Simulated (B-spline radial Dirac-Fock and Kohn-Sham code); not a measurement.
# Energy-loss ionisation edge N1 (4s) of Fr

System: atomic francium in the configuration [Rn] 7s1. Method: the first Born approximation with generalised oscillator strengths from a Dirac-Hartree-Slater potential (longitudinal and transverse terms; continuum final states only, so no white lines or fine structure). Computed with a radial B-spline solver. The edge is taken at 1153.0 eV (tabulated value).

Input of the calculation (task.json; shells as n, l, electrons):

```json
{"items": [{
  "Z": 87,
  "q": 0,
  "cfg": [[1, 0, 2], [2, 0, 2], [2, 1, 6], [3, 0, 2], [3, 1, 6], [3, 2, 10], [4, 0, 2], [4, 1, 6], [4, 2, 10], [4, 3, 14], [5, 0, 2], [5, 1, 6], [5, 2, 10], [6, 0, 2], [6, 1, 6], [7, 0, 1]],
  "A": 223,
  "rrms": 5.6951,
  "do": "eels",
  "beams": [[60, 10], [60, 20], [60, 50], [60, 100], [80, 5], [80, 20], [100, 100], [120, 10], [120, 20], [120, 50], [200, 5], [200, 10], [300, 5], [300, 50]],
  "edges": {"N1": 1153.0}
}]}
```

Run with: `python xray2_run.py task.json out`

Generalised oscillator strength df/dE of the whole subshell in 10⁻³ per eV, against momentum transfer:

```
q (1/a₀)  15 eV above  30 eV above  65 eV above  300 eV above
  0.0400        0.326        0.317        0.308         0.258
  0.0695        0.326        0.317        0.308         0.258
   0.121        0.327        0.317        0.308         0.258
   0.210        0.327        0.317        0.308         0.258
   0.365        0.327        0.318        0.309         0.259
   0.634        0.328        0.318        0.311         0.260
    1.10        0.330        0.320        0.314         0.265
    1.91        0.335        0.327        0.323         0.280
    3.33        0.347        0.340        0.341         0.328
    5.78        0.368        0.359        0.369         0.487
    10.0        0.419        0.394        0.379         0.544
    17.5       0.0309       0.0268       0.0250        0.0389
    30.3      0.00208      0.00186      0.00176       0.00206
```

As q goes to zero the values tend to the optical oscillator strength. At 300 eV above the edge the largest value on this grid is at q = 10.0 per a₀; a free electron at rest would take up the loss of 1453 eV at q = 10.3 per a₀, where the Bethe ridge forms once the loss is well above the edge energy.
